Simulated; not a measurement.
All-electron atom: Rn in [Hg] 6p5 7p1 (not the ground configuration). Calculated with a radial shooting solver on a logarithmic mesh with Libxc functionals: Dirac Kohn-Sham, LDA (Slater exchange, Perdew-Wang correlation), spin-unpolarised, spherical densities, point nucleus; open shells fill j = l - 1/2 first.

Spin-orbit splittings of the eigenvalues, e(l+1/2) - e(l-1/2), with zeta = 2 splitting/(2l+1) and mean radii in bohr:

shell,occ.,splitting (eV),zeta (eV),<r> j=l-1/2,<r> j=l+1/2
2p,6,2749,1833,0.05104,0.06047
3p,6,621.6,414.4,0.1533,0.1704
3d,10,130.2,52.08,0.1475,0.1527
4p,6,156.5,104.3,0.3564,0.3919
4d,10,29.15,11.66,0.3926,0.4036
4f,14,7.045,2.013,0.4044,0.4102
5p,6,32.98,21.99,0.8106,0.8956
5d,10,4.450,1.780,1.057,1.092
6p,5,3.969,2.646,2.157,2.462
7p,1,0.2321,0.1548,7.541,8.369

The run behind this took 0.26 s (wall time) on one thread (processor not recorded).
